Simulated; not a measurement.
Consider the cleavage of the Si–B bond: `[SiH3]BB1CC1` + `C[NH][GeH3]` → `C[N]([SiH3])[GeH3]` + `BB1CC1`.

Isolated molecules relaxed with PBE0-D4/def2-TZVP; ΔE leaves out vibrations. CCSD(T)/CBS is the MP2 limit (def2-TZVPP, def2-QZVPP) plus CCSD(T) − MP2 in def2-TZVPP, frozen cores. Functionals use def2-TZVPP. For Ge outer-core shells are correlated without core-valence functions, which leaves a few kJ/mol of doubt a bond. Scalar relativity is left out up to krypton. Each species was taken in one conformer, which may not be the lowest.

```
             level  ΔE (kJ/mol)  difference from CCSD(T)/CBS
            PBE-D4        -33.3                         22.5
           PBE0-D4        -41.9                         13.9
           ωB97M-V        -57.7                         -1.9
               PBE        -30.0                         25.8
              PBE0        -39.1                         16.7
     HF/def2-TZVPP        -71.2                        -15.4
    MP2/def2-TZVPP        -64.6                         -8.8
     HF/def2-QZVPP        -72.4                        -16.6
SCS-MP2/def2-QZVPP        -67.0                        -11.2
     MP2/CBS(def2)        -64.8                         -9.0
       CCSD(T)/CBS        -55.8                            0
```

Largest T1 diagnostic among the species: 0.016.

From PBE to PBE0 (25 % exact exchange), in def2-TZVPP and without D4, ΔE moves by −9.1 kJ/mol. In def2-TZVPP, CCSD(T) changes the Hartree–Fock value by +15.5 kJ/mol (the triples alone add +2.7 kJ/mol) and MP2 changes it by +6.6 kJ/mol. The D4 term adds −5.5 kJ/mol with B3LYP and −2.8 kJ/mol with PBE0; it sums over pairs of atoms, weighted by their polarisabilities, and B3LYP, whose exchange is more repulsive, gets the larger term.

B3LYP here is the variant with VWN-RPA as its local correlation; programs differ in this.

CCSD(T)/CBS has its own doubt, a few kJ/mol and more with outer-core shells, so smaller differences from it don't rank the levels.

Wall-clock times of runs on species here (10 to 13 atoms): PBE-D4/def2-TZVPP single point (4 runs), 2.4 to 18 s each; PBE0-D4/def2-TZVPP single point (4 runs), 2.3 to 20 s each; wB97M-V/def2-TZVPP single point (4 runs), 8 to 39 s each; MP2/def2-QZVPP single point (4 runs), 22 to 84 s each; CCSD(T)/def2-TZVPP single point (4 runs), 48 s to 8.2 min each; PBE0-D4/def2-TZVP vibrational analysis (3 runs), 1.7 to 9.5 min each. They ran on 2 to 4 threads of various AMD EPYC and Arm Neoverse processors (where recorded). Some hosts were shared with other jobs. The program was a development build.
